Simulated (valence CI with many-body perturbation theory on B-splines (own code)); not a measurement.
**Level structure of Bk²⁴⁺**

Method: valence CI with perturbative core correlation (CI+MBPT): five valence electrons over a frozen Dirac-Fock core [Xe] 4f14, radial functions for each j: 7 s, 7 p, 8 d, 6 f, 4 g, 1 h, with the one-electron correlation potential Σ1 (screened to all orders), the two-electron term Σ2, the three-electron term Σ3, Breit, model QED; selected single and double excitations, second order for the rest (own B-spline code, finite nucleus).

No measured levels were compared; by estimate terms of the open shell hold to 2 to 4 % of their energy, and close levels can change places. Only levels of the ground parity were solved; by the run's estimate the other parity begins above the list, which can be wrong where configurations are misplaced.

Levels 1 to 37 of 37, with energies above the lowest level, (5d3/2^4 5d5/2) J=5/2. "Leading %" is the weight of the configuration and term that name the level; weights of strongly mixed levels are sums over their largest components and can fall short. In the jj column 3d3/2^4 stands for four electrons in 3d with j = 3/2. Lifetimes count E1, E2, E3, M1 and M2 decay at the calculated energies, and are blank where another channel may lead or the interval is too uncertain; long ones can be off by a factor of two.

| No. | Configuration | Term | J | E (cm⁻¹) | Leading % | Lifetime | Leading jj |
| --- | --- | --- | --- | --- | --- | --- | --- |
| 1 | 5d⁵ | ⁴P | 5/2 | 0 | 26 |  | 5d3/2^4 5d5/2 (95 %) |
| 2 | 5d⁵ | ⁶S | 5/2 | 93125 | 36 | 35.8 μs | 5d3/2^3 5d5/2^2 (92 %) |
| 3 | 5d⁵ | ⁴G | 7/2 | 116450 | 33 | 69.1 μs | 5d3/2^3 5d5/2^2 (99 %) |
| 4 | 5d⁵ | ⁴D | 3/2 | 119140 | 40 | 30.5 μs | 5d3/2^3 5d5/2^2 (98 %) |
| 5 | 5d⁵ | ²H | 11/2 | 122150 | 43 |  | 5d3/2^3 5d5/2^2 (98 %) |
| 6 | 5d⁵ | ²G | 9/2 | 129830 | 31 | 19.5 ms | 5d3/2^3 5d5/2^2 (97 %) |
| 7 | 5d⁵ | ²D | 5/2 | 135490 | 32 | 756 μs | 5d3/2^3 5d5/2^2 (94 %) |
| 8 | 5d⁵ | ⁴P | 1/2 | 140980 | 41 | 3.28 ms | 5d3/2^3 5d5/2^2 (92 %) |
| 9 | 5d⁵ | ²F | 7/2 | 144440 | 40 | 1.39 ms | 5d3/2^3 5d5/2^2 (97 %) |
| 10 | 5d⁵ | ²D | 3/2 | 174930 | 60 | 244 μs | 5d3/2^3 5d5/2^2 (90 %) |
| 11 | 5d⁵ | ⁶S | 5/2 | 208640 | 33 | 15.8 μs | 5d3/2^2 5d5/2^3 (91 %) |
| 12 | 5d⁵ | ⁴D | 7/2 | 224780 | 52 | 28.9 μs | 5d3/2^2 5d5/2^3 (99 %) |
| 13 | 5d⁵ | ²I | 11/2 | 228690 | 50 | 42.6 μs | 5d3/2^2 5d5/2^3 (98 %) |
| 14 | 5d⁵ | ⁴G | 9/2 | 231220 | 61 | 43.1 μs | 5d3/2^2 5d5/2^3 (97 %) |
| 15 | 5d⁵ | ⁴D | 1/2 | 236540 | 77 | 23.3 μs | 5d3/2^2 5d5/2^3 (97 %) |
| 16 | 5d⁵ | ²I | 13/2 | 240880 | 100 | 205 μs | 5d3/2^2 5d5/2^3 (100 %) |
| 17 | 5d⁵ | ⁴P | 3/2 | 241690 | 53 | 15.7 μs | 5d3/2^2 5d5/2^3 (97 %) |
| 18 | 5d⁵ | ²F | 5/2 | 243270 | 42 | 29.0 μs | 5d3/2^2 5d5/2^3 (97 %) |
| 19 | 5d⁵ | ²H | 9/2 | 256060 | 52 | 23.2 μs | 5d3/2^2 5d5/2^3 (99 %) |
| 20 | 5d⁵ | ²G | 7/2 | 259090 | 61 | 80.0 μs | 5d3/2^2 5d5/2^3 (99 %) |
| 21 | 5d⁵ | ⁴F | 5/2 | 261260 | 64 | 22.9 μs | 5d3/2^2 5d5/2^3 (98 %) |
| 22 | 5d⁵ | ²D | 3/2 | 263030 | 85 | 55.9 μs | 5d3/2^2 5d5/2^3 (90 %) |
| 23 | 5d⁵ | ⁴P | 1/2 | 273330 | 44 | 29.4 μs | 5d3/2^2 5d5/2^3 (86 %) |
| 24 | 5d⁵ | ²G | 7/2 | 275510 | 46 | 42.1 μs | 5d3/2^2 5d5/2^3 (96 %) |
| 25 | 5d⁵ | ²G | 9/2 | 291110 | 78 | 75.0 μs | 5d3/2^2 5d5/2^3 (97 %) |
| 26 | 5d⁵ | ²P | 3/2 | 316430 | 74 | 68.4 μs | 5d3/2^2 5d5/2^3 (97 %) |
| 27 | 5d⁵ | ²D | 5/2 | 323640 | 76 | 34.9 μs | 5d3/2^2 5d5/2^3 (90 %) |
| 28 | 5d⁵ | ⁴P | 5/2 | 344020 | 33 | 9.84 μs | 5d3/2 5d5/2^4 (93 %) |
| 29 | 5d⁵ | ²F | 7/2 | 360790 | 29 | 14.2 μs | 5d3/2 5d5/2^4 (99 %) |
| 30 | 5d⁵ | ²D | 3/2 | 365620 | 30 | 11.4 μs | 5d3/2 5d5/2^4 (97 %) |
| 31 | 5d⁵ | ²H | 11/2 | 366890 | 56 | 17.6 μs | 5d3/2 5d5/2^4 (99 %) |
| 32 | 5d⁵ | ²G | 9/2 | 377880 | 54 | 20.1 μs | 5d3/2 5d5/2^4 (96 %) |
| 33 | 5d⁵ | ²D | 5/2 | 386000 | 61 | 17.6 μs | 5d3/2 5d5/2^4 (93 %) |
| 34 | 5d⁵ | ²G | 7/2 | 391480 | 53 | 19.9 μs | 5d3/2 5d5/2^4 (97 %) |
| 35 | 5d⁵ | ²P | 1/2 | 404030 | 50 | 19.2 μs | 5d3/2 5d5/2^4 (91 %) |
| 36 | 5d⁵ | ²D | 3/2 | 435190 | 74 | 14.2 μs | 5d3/2 5d5/2^4 (95 %) |
| 37 | 5d⁵ | ²D | 5/2 | 495040 | 40 | 8.00 μs | 5d5/2^5 (95 %) |

The ionisation energy to 5d⁴ ³P0 of the next ion comes out as 653.31 eV (NIST: 652 ± 4 eV (theoretical)). All 37 levels together are meant to be complete up to 514870 cm⁻¹.

The run behind this needed 4.3 min on one thread of AMD EPYC 9R45 (Zen 5). The host was shared with other jobs, which can slow a run.
